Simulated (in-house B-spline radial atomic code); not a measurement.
## Binding energies in At5+

NIST's tabulated ground configuration is [Xe] 4f14 5d10 6s2; each binding energy is the energy of the ion with one electron taken from that subshell, relaxed, less that of the parent. All numbers are computed (Dirac-Hartree-Fock, average of configuration; Fermi nucleus of rms radius 5.53912 fm) with a B-spline radial code for spherical atoms, not measured. Energies include first-order Breit, QED and recoil terms.

| subshell | X-ray name | binding energy (eV) | -ε (eV) | relaxation (eV) |
| --- | --- | --- | --- | --- |
| 1s | K | 95785.9 | 96440.4 | 95.8 |
| 2s | L1 | 17554 | 17684.5 | 56.6 |
| 2p1/2 | L2 | 16843.2 | 16978.3 | 61.9 |
| 2p3/2 | L3 | 14273.2 | 14374.6 | 57.2 |
| 3s | M1 | 4385.6 | 4431.9 | 30.9 |
| 3p3/2 | M3 | 3481.9 | 3519.8 | 29.7 |
| 3d3/2 | M4 | 2969.2 | 3007.9 | 33.1 |
| 3d5/2 | M5 | 2848.2 | 2884.1 | 32.2 |
| 4s | N1 | 1111.3 | 1127.3 | 12.5 |
| 4p1/2 | N2 | 971.1 | 986.8 | 12.6 |
| 4p3/2 | N3 | 823.8 | 836.5 | 11.1 |
| 4d3/2 | N4 | 596.9 | 608.8 | 11.2 |
| 4d5/2 | N5 | 569.4 | 580.5 | 10.7 |
| 4f5/2 | N6 | 271.3 | 282.1 | 11.0 |
| 4f7/2 | N7 | 265 | 275.4 | 10.8 |
| 5s | O1 | 263.7 | 267.4 | 3.1 |
| 5p1/2 | O2 | 211.5 | 214.9 | 2.8 |
| 5p3/2 | O3 | 181.7 | 184.2 | 2.3 |
| 5d3/2 | O4 | 104.5 | 106.2 | 1.7 |
| 5d5/2 | O5 | 100.5 | 102.0 | 1.6 |
| 6s | P1 | 71.84 | 72.27 | 0.30 |

Relaxation = -ε minus the binding energy without Breit, QED and recoil terms.

Emission lines follow as differences of binding energies, with λ = 12398.42 eV·Å / E:

```
 line          holes  energy (eV)  wavelength (Å)
 K-L3     1s → 2p3/2      81512.7          0.1521
 K-L2     1s → 2p1/2      78942.7         0.15706
 K-M3     1s → 3p3/2      92304.0         0.13432
L3-M5  2p3/2 → 3d5/2      11425.0          1.0852
L2-M4  2p1/2 → 3d3/2      13874.0         0.89364
L1-M3     2s → 3p3/2      14072.1         0.88106
L3-M1     2p3/2 → 3s       9887.6          1.2539
L2-N4  2p1/2 → 4d3/2      16246.3         0.76315
M5-N7  3d5/2 → 4f7/2       2583.2          4.7996
M4-N6  3d3/2 → 4f5/2       2697.9          4.5956
```

(1) What screening constant σ does Moseley's law, E = (3/4)·13.6057 eV·(Z - σ)², need for K-L3?

Moseley's non-relativistic formula needs a falling, then negative, screening constant for heavy elements, because relativity binds the 1s electron more strongly than the formula allows.

(2) What does it cost to remove both a 4d5/2 and a 4d3/2 electron?

(3) What does it cost to remove both a 5s and a 5d3/2 electron?

(4) What does it cost to remove both a 1s and a 4f5/2 electron?

Answers

(1) σ = -4.38.

(2) 1204.2 eV, which is 37.89 eV more than the two single binding energies together.

(3) 388.64 eV, which is 20.46 eV more than the two single binding energies together.

(4) 96097 eV, which is 39.8 eV more than the two single binding energies together.

Timing: 36 timed runs behind this took 1.3 to 1.8 s of wall time each (median 1.4 s), on one thread (processor not recorded).
